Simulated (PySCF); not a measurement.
Lowest empty level (eV) of eight silicon and germanium compounds: PBE beside ωB97X, computed with PySCF for isolated molecules in the bases named; differences from unrounded values. The eight are the first of their class met in an unordered collection, after screening for sound electronic states; none was chosen by its value. Each molecule has one DFT geometry for both levels.

```tsv
molecule	basis	ωB97X	PBE	difference
C3H7NOSi, SMILES C[C@@H](C#N)[SiH2]O	def2-TZVP	2.00	-0.98	-2.98
C3H9ClOSi, SMILES CC[Si@](C)(O)Cl	def2-TZVP	2.70	-0.15	-2.86
CH₉FN₂Si₂, SMILES N[SiH2]N[SiH2]CF	def2-TZVP	2.20	-0.68	-2.88
CH7ClN2Si2, SMILES N1C[SiH2][Si@]1(Cl)N	def2-TZVP	2.08	-0.71	-2.79
CH5ClF2Si2, SMILES FC[Si@](F)([SiH3])Cl	def2-TZVP	1.60	-1.42	-3.02
CH₅Ge₂N, SMILES [CH]1=[N][GeH2][GeH2]1	def2-TZVP	1.38	-1.98	-3.36
C2H4FNOSi, SMILES N#C[C@@H](F)[SiH2]O	def2-TZVP	1.24	-1.99	-3.23
C₂H₁₀N₂Si₂, SMILES CN[Si@@H]1NC[SiH2]1	def2-TZVP	2.23	-0.52	-2.75
```

PBE lies below ωB97X in 8 and above it in 0 of the eight; the mean signed difference is -2.98 and the largest -3.36 eV.
